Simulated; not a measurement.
Isomers of C2H4ClNOSi, relaxed with PBE0-D4/def2-TZVP; electronic energies, one conformer each and not always the lowest. Functionals use def2-TZVPP; CBS adds triple-zeta CCSD(T) − MP2 to the MP2 limit of def2-TZVPP and def2-QZVPP.

Problem. Order them by energy at frozen-core CCSD(T)/CBS, lowest first. (Best estimate.)
A. `N=C1OC1([SiH3])Cl`
B. `CO[SiH](Cl)C#N`
C. `C[SiH](Cl)N=C=O`
D. `C[Si](O)(Cl)C#N`

Solution. D (0.0 kcal/mol), C (9.9 kcal/mol), B (26.8 kcal/mol), A (131.7 kcal/mol).

Problem. How do B3LYP, ωB97M-V, MP2/CBS(def2), B3LYP-D4 place them (kcal/mol, against `C[Si](O)(Cl)C#N`)? (An estimate is asked.)

Solution. The program gave:
```
             isomer  B3LYP  ωB97M-V  MP2/CBS(def2)  B3LYP-D4
   `CO[SiH](Cl)C#N`   24.9     27.0           28.4      25.3
`N=C1OC1([SiH3])Cl`  125.1    128.3          135.6     125.0
  `C[SiH](Cl)N=C=O`    1.7      6.3            9.5       2.2
```

B3LYP here is the variant with VWN-RPA as its local correlation; programs differ in this.

Wall times of runs on species here (10 atoms): PBE0-D4/def2-TZVPP single point (4 runs), 2.2 to 3.9 s each; CCSD(T)/def2-TZVPP single point (4 runs), 56 s to 3.8 min each. They ran on 4 threads of various Arm Neoverse and Intel Xeon processors (where recorded). Some hosts were shared, and the program was a development build.
